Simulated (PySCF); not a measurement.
Several structures and their simulated spectra, in scrambled order.

A. `C#CC(=O)OCC(Cl)Cl`
B. `CN[C@@]1(C)C[Si@H](F)[SiH2]1`
C. `O=C(O)CO[SiH2]N[SiH3]`

Spectrum 1. ¹H NMR (300 MHz, computed): δ 6.19 (m, 1H), 4.69 (m, 1H), 4.58 (m, 1H), 2.52 (s, 3H), 1.84 (m, 1H), 1.57 (m, 1H), 1.38 (s, 3H), -0.40 (br s, 1H). ¹³C{¹H} NMR (computed): δ 57.1 (C), 44.7 (CH2), 36.3 (CH3), 30.4 (CH3).

Spectrum 2. ¹H NMR (300 MHz, computed): δ 6.35 (br s, 1H), 5.09 (s, 2H), 4.72 (s, 2H), 4.68 (s, 3H), 1.65 (br s, 1H). ¹³C{¹H} NMR (computed): δ 179.8 (C), 65.7 (CH2).

Spectrum 3. ¹H NMR (300 MHz, computed): δ 6.44 (t, 1H), 4.40 (d, 2H), 2.39 (s, 1H). ¹³C{¹H} NMR (computed): δ 159.4 (C), 85.2 (CH), 81.6 (CH), 78.7 (C), 73.1 (CH2).

Computational details: geometry: GFN2-xTB, σ from GIAO-PBE0/pcSseg-1, in PySCF 2.14.0 with density-fitted response routines (one conformer, non-relativistic Hamiltonian, equivalent nuclei averaged, no solvent model).

References, each an isolated molecule treated in the same way: TMS for ¹H (31.72 ppm) and ¹³C (186.93 ppm). Splittings of carbon signals by F and P are missing where no couplings were computed. Where no couplings were computed, multiplicities follow the n + 1 count of equivalent neighbours, and m marks all less simple cases (inequivalent or close neighbours, rings, F or P nearby). Acid and N–H amide carbonyl carbons lie up to 10 ppm further downfield in solution (hydrogen bonding). Shifts are as computed. Against solution values, carbons near 30 ppm lie about +3 ppm off and those near 130 ppm about +5 ppm; carbons on Cl a further +6 ppm. Of 1309 compounds with measured shifts, 239 miss one by over three times the rms of a fit or turn the order of signals round; such compounds aren't used in these exercises. Carbons bonded to Cl come out too deshielded. OH and NH positions are gas-phase values without hydrogen bonding to other molecules.

**Question.** Match each spectrum to its structure.

**Answer.** 1–B, 2–C, 3–A.

- Spectrum 1 (B): 4 ¹³C signals; δC 57.1 is a fully substituted sp3 carbon bonded to N and Si; δC 36.3 is a methyl carbon bonded to N.
- Spectrum 2 (C): 2 ¹³C signals; δC 179.8 is a carboxylic acid carbon; δC 65.7 is an sp3 CH2 bonded to O, α to a carbonyl.
- Spectrum 3 (A): 5 ¹³C signals; δC 159.4 is an ester carbonyl carbon; δC 85.2 is a terminal alkyne carbon.

Timing: 3 timed runs behind this (PBE0/pcSseg-1 NMR shielding; inputs of 13 to 20 atoms) took 41 to 54 s of wall time each, on one thread of Arm Neoverse N1 or Arm Neoverse V1. The hosts were shared, so the times are rough.
